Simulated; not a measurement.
Worked example: CH8OSi2 + SiH3(OH) → CH8O2Si2 + SiH4

Species: CH8OSi2 `C[SiH2][SiH2]O`, singlet; SiH3(OH) (silanol), singlet; CH8O2Si2 `C[SiH](O)[SiH2]O`, singlet; SiH4 (silane) `[SiH4]`, singlet. The partners trade H for OH; both sit on Si, so the bond types are kept.

Shapes, held fixed at every level: PBE0-D4/def2-TZVP. Flexible molecules stand in one conformer, not always the lowest. Programs: an electronic-structure code. Electronic energies: no zero-point or thermal term.

At CCSD(T)/CBS estimate; 1 Eh = 2625.50 kJ/mol:

| species | energy (Eh) |
| --- | --- |
| CH8OSi2 | -696.243164 |
| SiH3(OH) | -366.690417 |
| CH8O2Si2 | -771.472932 |
| SiH4 | -291.463062 |

Q: Work out ΔE of the reaction at this level.

A: 
1. Products less reactants: (-771.472932) + (-291.463062) − [(-696.243164) + (-366.690417)] = -0.002413 Eh = -6.3 kJ/mol.

Other levels give -9.2 (B3LYP-D4/def2-TZVPP) to -6.0 kJ/mol (MP2/def2-TZVPP). No measured value is set beside it here. The CBS estimate extrapolates MP2 from def2-TZVPP and def2-QZVPP and adds CCSD(T) − MP2 in the triple-zeta set, cores frozen.

Run times: 22 of the runs behind this (inputs of 5 to 13 atoms) took 0.45 s to 4.4 min of wall time each (median 3.2 s), on 2 to 4 threads of Arm Neoverse V2 (where recorded). Some hosts were shared with other jobs. The program was a development build.
